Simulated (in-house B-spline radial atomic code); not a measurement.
## Removing one electron from the livermorium ion Lv¹⁰⁶⁺

Closed shell [He] 2s2 2p6. Computed with an all-electron radial atomic-structure program (B-spline basis): Koopmans values of Dirac-Hartree-Fock plus a diagonal self-energy, in second order or with its direct term screened (direct RPA, with the hole-particle interaction, or full time-dependent Hartree-Fock), linearised in energy; no-pair Dirac-Coulomb Hamiltonian, finite nucleus. Shifts add to the Koopmans value (the ΔSCF shift is orbital relaxation alone); the final value takes TDHF screening with Breit and QED.

The configuration is carried over from the isoelectronic series.

Command:
```bash
python run_mb.py task.json out
```
Settings (nuclear radius in fm, box in bohr, cutoff in hartree):
```
basis_form          2
Z                   116
core_configuration  [He] 2s2 2p6
rms_radius          6.12259
mass_number         293
speed_of_light      137.036
box_radius          1.514
lmax                7
intervals           54
virtual_cutoff      53824.0
```

Cost of the run: 3.1 s on 1 thread of Intel(R) Xeon(R) Platinum 8488C, with other jobs on the host.

Energies in eV:

```
subshell  Koopmans  ΔSCF shift  second order  direct RPA  hole-particle    TDHF  Breit + QED     final
   2p3/2  42158.55      -3.089             ?           ?              ?       ?            ?         ?
   2p1/2  55870.37      -9.104        -6.024      -5.577         -5.785  -5.825     -290.748  55573.80
   2s1/2  56692.42      -4.767        -5.855      -5.482         -5.726  -5.755     -268.825  56417.84
```

(1) What does the self-energy do to 2p3/2?

## Answers

(1) It shifts the removal energy by -1.209 eV in second order, -1.097 with direct RPA, -1.157 with the hole-particle term and -1.166 with TDHF screening (quasi-particle weight 1.000); Breit and QED add -111.370 eV. The final value is 42046.01 eV.
